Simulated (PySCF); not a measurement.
H₂Se₂Zn. Atoms are numbered in the order given.

```xyz
5

Zn     0.0000     0.0000     0.0130
Se    -2.2565    -0.4813     0.0244
H     -2.4936     0.5377    -1.0202
Se     2.2565     0.4813     0.0242
H      2.4936    -0.5377    -1.0203
```
Charge 0, spin multiplicity 1.

The structure is a stationary point at B3LYP-D3(BJ)/def2-SVP. The structure was generated by enumeration; whether it is a known compound was not checked. Other conformers were not sampled.

The numbers are results of PBE/def2-TZVPD (PySCF), not measurements.

ESP charges are fitted to the potential on shells at 1.4 to 2.0 van der Waals radii. Atomic charges (e):

| atom | meta-Löwdin | ESP fit | IAO |
|---|---|---|---|
| Zn1 | 1.02 | 0.41 | 1.13 |
| Se2 | -0.59 | -0.29 | -0.63 |
| H3 | 0.08 | 0.09 | 0.07 |
| Se4 | -0.59 | -0.29 | -0.63 |
| H5 | 0.08 | 0.09 | 0.07 |
